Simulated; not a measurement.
Bi V, 79 electrons, occupied as [Xe] 4f14 5d10 6s1.

All-electron calculation, non-relativistic Kohn-Sham, PBE, spin-polarised, spherical densities, point nucleus; open shells are filled with parallel spins first (spin-orbit coupling, left out, can overturn this in heavy ions); relativity is left out, which matters for an element this heavy. Program: a radial shooting solver on a logarithmic mesh with Libxc functionals.

Energy parts (eV):
| part | energy |
|---|---|
| total | -546842.49 |
| kinetic | 546719.74 |
| electron-nucleus | -1297768.63 |
| Hartree | 214240.65 |
| exchange-correlation | -10034.25 |

Orbitals (lengths in bohr, moments of r in powers of bohr):
orbital,occ.,eigenvalue (eV),<r>,<1/r>
1s up,1,-81062.82,0.01823,82.45
1s down,1,-81062.79,0.01823,82.45
2s up,1,-13732.81,0.07664,19.45
2s down,1,-13732.80,0.07664,19.45
2p up,3,-13232.68,0.06471,19.49
2p down,3,-13232.66,0.06471,19.49
3s up,1,-3323.353,0.1925,7.577
3s down,1,-3323.336,0.1925,7.577
3p up,3,-3084.703,0.1831,7.535
3p down,3,-3084.686,0.1831,7.535
3d up,5,-2639.249,0.1595,7.473
3d down,5,-2639.234,0.1595,7.473
4s up,1,-777.5156,0.4198,3.349
4s down,1,-777.4841,0.4197,3.349
4p up,3,-672.1754,0.4220,3.265
4p down,3,-672.1426,0.4220,3.265
4d up,5,-477.4823,0.4252,3.093
4d down,5,-477.4480,0.4252,3.093
4f up,7,-212.9773,0.4317,2.791
4f down,7,-212.9403,0.4317,2.791
5s up,1,-164.9012,0.9246,1.444
5s down,1,-164.8003,0.9240,1.445
5p up,3,-128.9429,0.9872,1.340
5p down,3,-128.8105,0.9859,1.342
5d up,5,-69.9546,1.193,1.091
5d down,5,-69.6494,1.188,1.096
6s up,1,-45.8147,2.155,0.5899
6s down,0,-44.7289,2.149,0.5917

The highest occupied level is 6s up at -45.815 eV. Virial ratio -V/T = 2.00022. Spin moment in Bohr magnetons: 1. The spin density at the nucleus is 41.53 e/bohr^3 (1s 0.09, 2s 0.04, 3s 0.02, 4s -0.02, 5s -0.16, 6s 41.57). Summed over all electrons, <r^2> = 37.31 bohr^2, which gives a Langevin (diamagnetic) susceptibility term of -29.6 x 10^-6 cm^3/mol. The density falls to 0.001 e/bohr^3 at r = 3.33 bohr.

Cost: the run behind this needed 0.54 s on one thread (processor not recorded).
